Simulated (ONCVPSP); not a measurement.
Pd: ONCV pseudisation with PBE, scalar-relativistic reference atom.

Input for ONCVPSP 4.0.1:

```
# ATOM AND REFERENCE CONFIGURATION
# atsym  z   nc   nv     iexc    psfile
  Pd 46.00    7    2        4      upf
#
#   n    l    f
    1    0    2.00
    2    0    2.00
    2    1    6.00
    3    0    2.00
    3    1    6.00
    3    2   10.00
    4    0    2.00
    4    1    6.00
    4    2    8.00
#
# PSEUDOPOTENTIAL AND OPTIMIZATION
# lmax
    2
#
#   l,   rc,      ep,       ncon, nbas, qcut
    0    1.40    0.34    4    9    5.50
    1    1.70    0.00    4    7    9.30
    2    1.60    0.00    3    7    8.00
#
# LOCAL POTENTIAL
# lloc, lpopt,  rc(5),   dvloc0
    4    5    1.10    6.00
#
# VANDERBILT-KLEINMAN-BYLANDER PROJECTORs
# l, nproj, debl
    0    2    0.40
    1    2    3.20
    2    2    0.50
#
# MODEL CORE CHARGE
# icmod, fcfact, rcfact
    3    2.50    1.80
#
# LOG DERIVATIVE ANALYSIS
# epsh1, epsh2, depsh
   -4.00    5.00    0.02
#
# OUTPUT GRID
# rlmax, drl
    6.00    0.01
#
# TEST CONFIGURATIONS
# ncnf
    4
# nvcnf
#   n    l    f
    2
    4    1    6.00
    4    2   10.00
#
    2
    4    1    6.00
    4    2    9.00
#
    2
    4    1    6.00
    4    2    7.00
#
    2
    4    1    5.00
    4    2   10.00
#
```

Command:

```bash
oncvpsp.x < Pd.dat > Pd.out
```

Output (shortened: citation, most of the input echo, consistency checks and plot data are left out):

```
ONCVPSP  (Optimized Norm-Conservinng Vanderbilt PSeudopotential)
scalar-relativistic version 4.0.1

#   n    l    f        energy (Ha)
    1    0    2.00    -8.8903137E+02
    2    0    2.00    -1.3060103E+02
    2    1    6.00    -1.1718480E+02
    3    0    2.00    -2.4312598E+01
    3    1    6.00    -1.9902877E+01
    3    2   10.00    -1.2900429E+01
    4    0    2.00    -4.0601114E+00
    4    1    6.00    -2.7964369E+00
    4    2    8.00    -1.0041990E+00

Reference configufation results
  iterations    23
  all-electron total energy (Ha)   -5.04479134D+03

Begin loop to  construct optimized pseudo wave functions
and semi-local pseudopoentials for all angular momenta

   Wellstate for l =  0  n =  6
     eigenvalue =   0.3400
     asymptotic potential =   0.8400
     half-point radius =  3.3202

   Wellstate for l =  0  n =  6
     eigenvalue =   0.7400
     asymptotic potential =   1.2400
     half-point radius =  2.7768

Calculating optimized projector #   1

 for l=   0

    Fraction of norm inside rc  0.037977
    Optimizing pswf for qcut=   5.50 a_B^-1,  ecut=  15.13 Ha

optimize: ERROR ps0norm > uunorm, code will stop
```

The run stopped because the continuity conditions at rc already need more norm inside rc than the all-electron wave has, so norm conservation cannot be met.

The run took about 0.5 s on one core of a shared server CPU.
